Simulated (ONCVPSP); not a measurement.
Logarithmic derivatives: Rb (Z = 37), ONCV

| Item | Value |
| --- | --- |
| Element | rubidium |
| Generator | ONCVPSP 4.0.1 |
| Type | optimised norm-conserving Vanderbilt (ONCV) |
| Functional | LDA (Perdew-Zunger) |
| Relativity | scalar-relativistic |
| Frozen core | [Ar] 3d10 |
| Valence charge | 9 |
| Reference configuration | 4s2 4p6 5s0.5 (charge +0.5) |
| Partial waves | 4s+5s: rc 2.65 bohr, ncon 4, nbas 7, qcut 4.8 1/bohr, 2 projectors; 4p: rc 1.65 bohr, ncon 3, nbas 8, qcut 6 1/bohr, 2 projectors, debl 2.7 Ha; d scattering state at 0.04 Ha: rc 2.00 bohr, ncon 4, nbas 7, qcut 5.2 1/bohr, 1 projector |
| Local potential | polynomial inside 1.60 bohr (lpopt 5, dvloc0 0 Ha) |
| Core correction | Teter function fitted to the true core (icmod 2), fcfact 0.6 |

The phase is arctan(r·R′/R) of the radial function R(r), unwrapped; energies in Ha, scanned from -3 to 5 Ha. A pole is an energy at which the radial function vanishes at the test radius. The pseudo phase is shifted by a multiple of π to meet the all-electron one at the reference energy, and phase errors are pseudo minus all-electron; the curves can meet again beyond the range given. Levels narrower than the energy grid can be missing from the lists of poles.

Question: For each channel, where are the poles, and over which energies does the pseudopotential scatter like the atom?

Answer:

```
channel  radius (bohr)  reference energy (Ha)  poles, all-electron      poles, pseudo  unbroken range about the reference energy with phases within 0.05 rad  phase error 1 Ha above the reference energy (rad)
      s           2.70                  -0.16          -1.18, 1.99  -1.18, 1.91, 3.75                                                              below 2.5                                             -0.003
      p           1.67                  -0.69                 1.29               1.29                                                              below 4.6                                             -0.000
      d           2.03                   0.04                 1.58               1.54                                                              below 2.7                                             -0.004
```

Phases in the d channel:

| E (Ha) | all-electron | pseudo |
| --- | --- | --- |
| -2.98 | 1.308 | 1.306 |
| -2.54 | 1.277 | 1.274 |
| -2.10 | 1.233 | 1.231 |
| -1.66 | 1.167 | 1.165 |
| -1.22 | 1.055 | 1.052 |
| -0.78 | 0.823 | 0.819 |
| -0.34 | 0.210 | 0.208 |
| 0.10 | -0.770 | -0.770 |
| 0.54 | -1.234 | -1.236 |
| 0.98 | -1.428 | -1.431 |
| 1.42 | -1.538 | -1.545 |
| 1.86 | -1.622 | -1.635 |
| 2.30 | -1.705 | -1.729 |
| 2.74 | -1.814 | -1.871 |
| 3.18 | -2.017 | -2.207 |
| 3.62 | -2.616 | -3.351 |
| 4.06 | -3.833 | -4.200 |
| 4.50 | -4.304 | -4.439 |
| 4.94 | -4.469 | -4.543 |

The ONCVPSP run behind this took 4 s of wall time on one thread (processor not recorded).
